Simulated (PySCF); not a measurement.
**How methods differ on the ionisation energy of Ds⁷³⁺**

Ds⁷³⁺ [Kr] 4d1 (2D) → Ds⁷⁴⁺ [Kr] (1S), as a difference of total energies. Computed with PySCF 2.14 in an uncontracted even-tempered set (17 s from 14 bohr⁻², ratio 2.5; 11 p from 18 bohr⁻², ratio 2.5; 8 d from 18 bohr⁻², ratio 2.5; 4 f from 71 bohr⁻², ratio 2.7; 3 g from 110 bohr⁻², ratio 2.7), with no relativity, point nucleus. Correlated levels: outer shells: [Ar] 3d10 frozen; virtual orbitals above 40 to 60 times the deepest correlated orbital energy dropped. The calculations carry no spin-orbit coupling.

| method | ionisation energy (eV) |
| --- | --- |
| UHF | 5444.2 |
| LDA | 5448.5 |
| PBE | 5448.6 |
| PBE0 | 5448.0 |
| r2SCAN | 5447.0 |
| TPSS | 5448.0 |
| B2PLYP | 5446.5 |
| MP2 (outer shells) | 5443.1 |
| SCS-MP2 (outer shells) | 5443.2 |

A first-order spin-orbit estimate (lowest level to lowest level, LS coupling) adds 72.662 eV.

All relativistic terms are absent from these numbers, so their closeness to the reference says little about the methods.

First order in ζ underestimates the shift of j = l − 1/2 levels at high Z.

For comparison: 5600 ± 90 eV (theoretical estimate listed by NIST; NIST Atomic Spectra Database, ionization energies).
